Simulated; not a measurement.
Correlation energies from several functionals, in hartree. Species: Au+ [Xe] 4f14 5d10; Rb19+ [Ar]. Method: non-relativistic Kohn-Sham, exchange-only PBE, spin-polarised, spherical densities, point nucleus; computed with a radial shooting solver on a logarithmic mesh with Libxc functionals. Every spin shell is full or empty, so the densities are truly spherical. Functionals are evaluated on that one density, not self-consistently.

functional      Au+     Rb19+
PW92        -8.1706   -1.9333
VWN5        -8.2040   -1.9417
PZ          -8.1768   -1.9343
Chachiyo    -8.0807   -1.9126
PBE         -4.8122  -0.84906
LYP         -4.2615  -0.90027
P86         -5.4013   -1.0722
PW91        -5.1611  -0.96642
AM05        -7.6990   -1.7679
OP (B88)    -4.1822  -0.90008
SCAN        -4.8447  -0.84252
r2SCAN      -4.8577  -0.85100
Tao-Mo      -4.7046  -0.79766

Time and hardware: of two timed runs behind this, the shorter needed 0.15 s of wall time and the longer 0.46 s, on one thread of Intel Xeon Platinum 8375C. The hosts were shared, so the times are rough.
